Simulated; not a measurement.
Species: Tl3+. Configuration: [Xe] 4f14 5d9.75 6s0.25 (fractional occupations, a model configuration). Method: scalar-relativistic Kohn-Sham, BP86, spin-polarised, spherical densities, point nucleus; open shells are filled with parallel spins first (spin-orbit coupling, left out, can overturn this in heavy ions); computed with a radial shooting solver on a logarithmic mesh with Libxc functionals.

Normalised radial functions P(r) = r R(r), r in bohr:

| r | 5p down | 6s up | 6p up |
|---|---|---|---|
| 0.0008391 | 0.0021 | 0.0310 | 0.0007 |
| 0.001313 | 0.0043 | 0.0424 | 0.0015 |
| 0.002072 | 0.0091 | 0.0568 | 0.0032 |
| 0.003269 | 0.0190 | 0.0725 | 0.0068 |
| 0.005117 | 0.0386 | 0.0850 | 0.0138 |
| 0.008073 | 0.0769 | 0.0853 | 0.0275 |
| 0.01264 | 0.1420 | 0.0587 | 0.0507 |
| 0.01994 | 0.2352 | -0.0087 | 0.0840 |
| 0.03145 | 0.3104 | -0.0999 | 0.1108 |
| 0.04923 | 0.2428 | -0.1299 | 0.0864 |
| 0.07768 | -0.0911 | 0.0064 | -0.0332 |
| 0.1226 | -0.4336 | 0.1873 | -0.1546 |
| 0.1918 | -0.0994 | 0.0235 | -0.0318 |
| 0.3026 | 0.6151 | -0.2722 | 0.2189 |
| 0.4737 | 0.1200 | 0.0814 | 0.0166 |
| 0.7474 | -1.0388 | 0.4060 | -0.3558 |
| 1.179 | -0.9601 | -0.2435 | -0.0312 |
| 1.846 | -0.2897 | -0.8052 | 0.6015 |
| 2.912 | -0.0252 | -0.5051 | 0.6411 |
| 4.594 | -0.0004 | -0.0913 | 0.2161 |
| 7.191 | 0.0000 | -0.0034 | 0.0191 |

5p down: eigenvalue -106.46 eV, 3 radial nodes at r = 0.0704, 0.203, 0.495 bohr, <r> = 1.00 bohr, 90 % of the charge inside 1.45 bohr. 6s up: eigenvalue -35.694 eV, 5 radial nodes at r = 0.0190, 0.0766, 0.197, 0.445, 1.04 bohr, <r> = 2.15 bohr, 90 % of the charge inside 3.07 bohr. 6p up (empty): eigenvalue -24.854 eV, 4 radial nodes at r = 0.0703, 0.202, 0.482, 1.20 bohr, <r> = 2.64 bohr, 90 % of the charge inside 3.79 bohr.

The run behind this took 0.47 s on one thread (processor not recorded).
